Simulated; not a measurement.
Results of a calculation; reference values are marked as such.
Xe2+, 52 electrons, occupied as [Kr] 4d10 5s2 5p4.

Level of theory: Dirac Kohn-Sham, HCTH/407, spin-unpolarised, spherical densities, finite nucleus; open shells fill j = l - 1/2 first; Fermi nuclear charge, rms radius 4.7859 fm (a radial shooting solver on a logarithmic mesh with Libxc functionals).

Energy parts (eV):
part                       energy
total                 -202816.649
kinetic                215432.776
electron-nucleus      -492015.108
Hartree                 78972.293
exchange-correlation    -5206.610

Orbitals (lengths in bohr, moments of r in powers of bohr; <r^-3> diverges for s and p1/2; r(90%) holds 90 % of the orbital's charge):
orbital  occ.  eigenvalue (eV)  r(90%)      <r^4>  <r^-3>  small-component weight
1s1/2       2        -34356.55  0.0480  2.438e-06       -                3.96e-02
2s1/2       2        -5370.668   0.177  0.0004112       -                8.50e-03
2p1/2       2        -5049.916   0.158  0.0002615       -                8.53e-03
2p3/2       4        -4725.288   0.166  0.0003161    5571                8.09e-03
3s1/2       2        -1117.338   0.450    0.01745       -                2.54e-03
3p1/2       2        -983.6497   0.445    0.01652       -                2.48e-03
3p3/2       4        -921.8526   0.461    0.01911    1085                2.36e-03
3d3/2       4        -686.2077   0.437    0.01531   174.8                2.24e-03
3d5/2       6        -673.1087   0.442    0.01602   161.2                2.21e-03
4s1/2       2        -219.7572    1.03     0.4908       -                7.40e-04
4p1/2       2        -172.2713    1.09     0.6017       -                6.78e-04
4p3/2       4        -159.9104    1.13     0.6961   217.4                6.40e-04
4d3/2       4         -82.8624    1.31      1.277   27.45                5.00e-04
4d5/2       6         -80.8494    1.33      1.341   25.07                4.90e-04
5s1/2       2         -39.4607    2.56      18.73       -                1.45e-04
5p1/2       2         -27.8311    2.96      33.17       -                1.12e-04
5p3/2       2         -26.2756    3.08      38.62   27.26                1.04e-04
6s1/2       0         -11.6292    5.78      495.4       -                3.33e-05

The highest occupied level is 5p3/2 at -26.276 eV. The density falls to 0.001 e/bohr^3 at r = 3.86 bohr.

Timing: the calculation behind this took 0.21 s (wall time) on one thread (processor not recorded).
